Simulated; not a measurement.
Input:

Input:
```yaml
crystal:
  periodic: [false, false, false]
  atoms:
    - {symbol: Ga, position_ang: [-0.00000000, -0.00000000, -1.65171333]}
    - {symbol: I, position_ang: [0.00000000, 0.00000000, 0.96609648]}
basis:
  gaussian:
    orbitals: def2-TZVPD
hamiltonian:
  xc: {name: BHLYP}
total_charge: 1
magnetization: {spin_polarized: true, initial_magnetization: 1}
```

Question: What final total energy does it print?

Answer: -2222.22331 Eh (BHLYP/def2-TZVPD). The basis has 113 functions.

This state (charge 1, doublet) is run at the relaxed geometry of the species with charge 0 and multiplicity 1.
